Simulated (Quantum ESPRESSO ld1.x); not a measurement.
Results of a calculation; reference values are marked as such.
Species: Rb III. Configuration: [Ar] 3d10 4s2 4p5. Code: ld1.x of Quantum ESPRESSO 7.5. Model: scalar-relativistic Kohn-Sham, PBE, spin-unpolarised, spherical densities, point nucleus.

Unscreened Slater integrals over Kohn-Sham orbitals (cm^-1).

integral,value
"F0(4p,4p)",120870
"F2(4p,4p)",63625
"F0(4p,4s)",128850
"G1(4p,4s)",86514
"F0(4p,3d)",157020
"F2(4p,3d)",33727
"G1(4p,3d)",11071
"G3(4p,3d)",10384
"F0(4p,3p)",157170
"F2(4p,3p)",33158
"G0(4p,3p)",8246.3
"G2(4p,3p)",9651.9
"F0(4p,3s)",157310
"G1(4p,3s)",9047.6
"F0(4s,4s)",138890
"F0(4s,3d)",177030
"G2(4s,3d)",14854
"F0(4s,3p)",177260
"G1(4s,3p)",12657
"F0(4s,3s)",177510
"G0(4s,3s)",9404.8
"F0(3d,3d)",382800
"F2(3d,3d)",185040
"F4(3d,3d)",116790
"F0(3d,3p)",380190
"F2(3d,3p)",183130
"G1(3d,3p)",219210
"G3(3d,3p)",136980
"F0(3d,3s)",382720
"G2(3d,3s)",167200
"F0(3p,3p)",381800
"F2(3p,3p)",191770
"F0(3p,3s)",384100
"G1(3p,3s)",253850
"F0(3s,3s)",386890

Derived for the open shells (J is the average intra-shell exchange parameter used in DFT+U). 4p: J = F2/5 = 12720 cm^-1.

Timing: the calculation behind this needed 0.67 s of wall time on one thread (processor not recorded).
